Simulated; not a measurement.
Re II, 74 electrons, occupied as [Xe] 4f14 5d5 6s1. Method: scalar-relativistic Kohn-Sham, PBE, spin-polarised, spherical densities, point nucleus; open shells are filled with parallel spins first (spin-orbit coupling, left out, can overturn this in heavy ions); computed with a radial shooting solver on a logarithmic mesh with Libxc functionals.

Unscreened Slater integrals over Kohn-Sham orbitals (cm^-1). They are taken over the spin-up orbitals.

| integral | value |
|---|---|
| F0(6s,6s) | 70572 |
| F0(6s,5d) | 81588 |
| G2(6s,5d) | 23316 |
| F0(6s,4f) | 92692 |
| G3(6s,4f) | 2785.7 |
| F0(6s,5p) | 87520 |
| G1(6s,5p) | 6955.7 |
| F0(5d,5d) | 108530 |
| F2(5d,5d) | 55443 |
| F4(5d,5d) | 36259 |
| F0(5d,4f) | 142100 |
| F2(5d,4f) | 31157 |
| F4(5d,4f) | 14337 |
| G1(5d,4f) | 11403 |
| G3(5d,4f) | 10014 |
| G5(5d,4f) | 7821.9 |
| F0(5d,5p) | 127500 |
| F2(5d,5p) | 60451 |
| G1(5d,5p) | 70798 |
| G3(5d,5p) | 43477 |
| F0(4f,4f) | 347070 |
| F2(4f,4f) | 168490 |
| F4(4f,4f) | 106450 |
| F6(4f,4f) | 76800 |
| F0(4f,5p) | 199760 |
| F2(4f,5p) | 63020 |
| G2(4f,5p) | 27042 |
| G4(4f,5p) | 21959 |
| F0(5p,5p) | 162760 |
| F2(5p,5p) | 87629 |

Derived for the open shells (J is the average intra-shell exchange parameter used in DFT+U). 5d: Racah B = F2/49 - 5 F4/441 = 720.4 cm^-1, C = 35 F4/441 = 2878 cm^-1, C/B = 3.99, F4/F2 = 0.654, J = (F2 + F4)/14 = 6550 cm^-1.

The run behind this took 0.43 s of wall time on one thread (processor not recorded).
